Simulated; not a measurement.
Molecule: sum formula H₄OF, charge 1, multiplicity 1. It need not be the lowest isomer of its formula. 
Coordinates optimised at B3LYP-D3(BJ)/def2-TZVP:
SMILES: F.[OH3+]
```xyz
6

F      0.6613     0.5597    -0.9159
H      0.6358     0.5061    -1.8511
O     -0.6479    -0.5486     0.8888
H     -0.0963    -1.1224     1.4543
H     -0.1350    -0.1166     0.1145
H     -1.1731     0.0847     1.4145
```
Charge +1, spin multiplicity 1.

Parts of the frozen-core correlation energy in STO-3G (hartree). Frozen orbitals: 2; correlated occupied orbitals by spin: 8 and 8; virtual: 4 and 4. Spin-orbit coupling is left out. No relativistic terms.

```tsv
term	value
reference (HF)	-173.95580
MP2 opposite-spin	-0.06224
MP2 same-spin	-0.00636
CCSD correlation	-0.08937
(T)	-0.00070
FCI minus CCSD(T)	-0.00015
T1 diagnostic	0.007
largest doubles amplitude	0.073
```
